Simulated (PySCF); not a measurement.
Isomers of C8H16, mass 112.125 u with the commonest isotopes. The calculation used PBE0-D3(BJ)/def2-SVP geometry optimisation, gas phase in PySCF 2.14.0. One conformer each, none proved a minimum here; rigid rotors.

Task: Order these by radius of gyration √(Σ m r²/M), largest first.
A. `[CH2:1]=[C:2]([CH3:3])[C:4]([CH3:5])([CH3:6])[CH2:7][CH3:8]` with C1–C2–C4–C5 117°, C2–C4–C7–C8 58° (2,3,3-trimethyl-1-pentene)
B. `[CH2:1]=[CH:2][CH2:3][CH2:4][CH2:5][CH2:6][CH2:7][CH3:8]` with C1–C2–C3–C4 119°, C2–C3–C4–C5 179°, C3–C4–C5–C6 180°, C4–C5–C6–C7 180°, C5–C6–C7–C8 180° (1-octene)
C. `[CH3:1][CH:2]([CH3:3])[CH:4]1[CH2:5][CH2:6][CH2:7][CH2:8]1` with C1–C2–C4–C5 -178°, C2–C4–C5–C6 -160°, C4–C5–C6–C7 42°, C5–C6–C7–C8 -34°, C6–C7–C8–C4 13°
D. `[CH3:1][C:2]1([CH3:3])[CH2:4][CH2:5][CH2:6][CH2:7][CH2:8]1` with C1–C2–C4–C5 172°, C2–C4–C5–C6 -55°, C4–C5–C6–C7 55°, C5–C6–C7–C8 -55°
E. `[CH3:1][CH:2]1[CH2:3][CH2:4][CH2:5][CH2:6][CH2:7][CH2:8]1` with C1–C2–C3–C4 -165°, C2–C3–C4–C5 87°, C3–C4–C5–C6 -69°, C4–C5–C6–C7 52°
F. `[CH2:1]=[C:2]([CH3:3])[CH2:4][C:5]([CH3:6])([CH3:7])[CH3:8]` with C1–C2–C4–C5 -87° (diisobutylene)

Result: B (2.974 Å), C (2.095 Å), F (2.066 Å), E (1.974 Å), A (1.945 Å), D (1.895 Å).

Task: Order these by rotational constant A, smallest first.
A. `[CH3:1][C:2]1([CH3:3])[CH2:4][CH2:5][CH2:6][CH2:7][CH2:8]1` with C1–C2–C4–C5 172°, C2–C4–C5–C6 -55°, C4–C5–C6–C7 55°, C5–C6–C7–C8 -55°
B. `[CH2:1]=[CH:2][CH2:3][CH2:4][CH2:5][CH2:6][CH2:7][CH3:8]` with C1–C2–C3–C4 119°, C2–C3–C4–C5 179°, C3–C4–C5–C6 180°, C4–C5–C6–C7 180°, C5–C6–C7–C8 180° (1-octene)
C. `[CH3:1][CH:2]([CH3:3])[CH:4]1[CH2:5][CH2:6][CH2:7][CH2:8]1` with C1–C2–C4–C5 -178°, C2–C4–C5–C6 -160°, C4–C5–C6–C7 42°, C5–C6–C7–C8 -34°, C6–C7–C8–C4 13°
D. `[CH2:1]1[CH2:2][CH2:3][CH2:4][CH2:5][CH2:6][CH2:7][CH2:8]1` with C8–C1–C2–C3 -64°, C1–C2–C3–C4 -44°, C2–C3–C4–C5 100°, C3–C4–C5–C6 -65° (cyclooctane)
E. `[CH3:1][CH:2]1[CH2:3][CH2:4][CH2:5][CH2:6][CH2:7][CH2:8]1` with C1–C2–C3–C4 -165°, C2–C3–C4–C5 87°, C3–C4–C5–C6 -69°, C4–C5–C6–C7 52°
F. `[CH2:1]=[C:2]([CH3:3])[C:4]([CH3:5])([CH3:6])[CH2:7][CH3:8]` with C1–C2–C4–C5 117°, C2–C4–C7–C8 58° (2,3,3-trimethyl-1-pentene)
G. `[CH3:1][C@@H:2]1[CH2:3][CH2:4][CH2:5][C@@H:6]([CH3:7])[CH2:8]1` with C1–C2–C3–C4 -179°, C2–C3–C4–C5 55°, C3–C4–C5–C6 -55°, C4–C5–C6–C7 -73°

Result: F (2092 MHz), D (2277 MHz), G (2850 MHz), E (2945 MHz), A (3007 MHz), C (3660 MHz), B (9863 MHz).

Task: Order these by out-of-plane moment Σ m c² = (Ia + Ib − Ic)/2, largest first.
A. `[CH3:1][C:2]1([CH3:3])[CH2:4][CH2:5][CH2:6][CH2:7][CH2:8]1` with C1–C2–C4–C5 172°, C2–C4–C5–C6 -55°, C4–C5–C6–C7 55°, C5–C6–C7–C8 -55°
B. `[CH2:1]=[CH:2][CH2:3][CH2:4][CH2:5][CH2:6][CH2:7][CH3:8]` with C1–C2–C3–C4 119°, C2–C3–C4–C5 179°, C3–C4–C5–C6 180°, C4–C5–C6–C7 180°, C5–C6–C7–C8 180° (1-octene)
C. `[CH2:1]1[CH2:2][CH2:3][CH2:4][CH2:5][CH2:6][CH2:7][CH2:8]1` with C8–C1–C2–C3 -64°, C1–C2–C3–C4 -44°, C2–C3–C4–C5 100°, C3–C4–C5–C6 -65°
D. `[CH3:1][CH:2]([CH3:3])[CH:4]1[CH2:5][CH2:6][CH2:7][CH2:8]1` with C1–C2–C4–C5 -178°, C2–C4–C5–C6 -160°, C4–C5–C6–C7 42°, C5–C6–C7–C8 -34°, C6–C7–C8–C4 13°
E. `[CH2:1]=[C:2]([CH3:3])[CH2:4][C:5]([CH3:6])([CH3:7])[CH3:8]` with C1–C2–C4–C5 -87°
F. `[CH3:1][CH:2]1[CH2:3][CH2:4][CH2:5][CH2:6][CH2:7][CH2:8]1` with C1–C2–C3–C4 -165°, C2–C3–C4–C5 87°, C3–C4–C5–C6 -69°, C4–C5–C6–C7 52°
G. `[CH3:1][C@@H:2]1[CH2:3][CH2:4][CH2:5][C@@H:6]([CH3:7])[CH2:8]1` with C1–C2–C3–C4 -179°, C2–C3–C4–C5 55°, C3–C4–C5–C6 -55°, C4–C5–C6–C7 -73°
H. `[CH2:1]=[C:2]([CH3:3])[C:4]([CH3:5])([CH3:6])[CH2:7][CH3:8]` with C1–C2–C4–C5 117°, C2–C4–C7–C8 58° (2,3,3-trimethyl-1-pentene)

Result: H (104.14 u·Å²), A (63.53 u·Å²), E (61.13 u·Å²), G (41.91 u·Å²), C (36.27 u·Å²), F (32.80 u·Å²), B (19.48 u·Å²), D (18.53 u·Å²).

```
                SMILES  point group  Ia (u·Å²)  Ib (u·Å²)  Ic (u·Å²)      κ  μa (D)  μb (D)  μc (D)
            CC1CCCCCC1           C1     171.61     298.02     404.04  -0.47    0.03    0.03    0.06
          CC(C)C1CCCC1           C1     138.09     372.42     473.45  -0.78    0.04    0.01    0.01
             C=CCCCCCC           C1      51.24     959.97     972.24  -1.00    0.42    0.09    0.12
          CC1(C)CCCCC1           Cs     168.09     297.96     338.99  -0.73    0.08    0.00    0.02
       C=C(C)C(C)(C)CC           C1     241.61     286.83     320.17  -0.28    0.26    0.05    0.42
       C=C(C)CC(C)(C)C           C1     168.66     370.83     417.23  -0.83    0.22    0.42    0.05
C[C@@H]1CCC[C@@H](C)C1           C1     177.31     297.23     390.71  -0.48    0.07    0.01    0.03
            C1CCCCCCC1           Cs     221.94     234.39     383.77   0.75    0.03    0.00    0.02
```

Cost: 8 timed runs behind this (PBE0-D3(BJ)/def2-SVP geometry optimisation; inputs of 24 atoms) took 59 s to 5.1 min of wall time each (median 85 s), on one thread (processor not recorded).
